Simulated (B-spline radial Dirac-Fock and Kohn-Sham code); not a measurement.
**The Zn-like isoelectronic sequence (30 electrons), Z = 77 to 92**

Model: Dirac-Fock ΔSCF + Breit + QED. Program: an atomic code on a B-spline grid. Binding energies in eV, tabulated ground configurations ([Ar] 3d10 4s2 throughout). Electron correlation is not included.

```csv
ion,2s,2p3/2,3p1/2,outermost level,NIST ionisation energy
Ir⁴⁷⁺,15882.6,13673.8,5245.5,2655.9 (4s),2656 ± 4
Pt⁴⁸⁺,16434.0,14111.9,5448.8,2762.0 (4s),2762 ± 4
Au⁴⁹⁺,16997.9,14557.1,5656.9,2870.5 (4s),2870 ± 4
Hg⁵⁰⁺,17574.7,15009.6,5869.7,2981.4 (4s),2981 ± 4
Tl⁵¹⁺,18164.7,15469.3,6087.3,3094.8 (4s),3094 ± 4
Pb⁵²⁺,18768.0,15936.3,6309.8,3210.6 (4s),3211 ± 4
Bi⁵³⁺,19385.0,16410.5,6537.3,3328.9 (4s),3329 ± 5
Po⁵⁴⁺,20015.9,16891.9,6769.9,3449.8 (4s),3450 ± 5
At⁵⁵⁺,20661.3,17380.6,7007.6,3573.2 (4s),3573 ± 5
Rn⁵⁶⁺,21320.7,17876.6,7250.6,3699.2 (4s),3699 ± 5
Fr⁵⁷⁺,21995.6,18379.9,7499.0,3827.9 (4s),3828 ± 6
Ra⁵⁸⁺,22685.7,18890.5,7752.8,3959.3 (4s),3959 ± 6
Ac⁵⁹⁺,?,?,?,?,?
Th⁶⁰⁺,24113.3,19933.8,8277.4,4230.3 (4s),4230 ± 10
Pa⁶¹⁺,24852.5,20466.4,8548.3,4370.1 (4s),4370 ± 12
U⁶²⁺,25606.9,21006.5,8825.1,4512.6 (4s),4513 ± 15
```

Question: Fill in the row of Ac⁵⁹⁺.

Answer: 2s 23392.0, 2p3/2 19408.5, 3p1/2 8012.3, outermost 4093.5 (4s), NIST 4093 ± 7 eV.

NIST's values are for the lowest levels; a dash marks a value that is missing or belongs to another shell. Their kind here: theoretical. 

Values without a named source are computed, but for edge energies of neutral atoms, which are taken from tables.
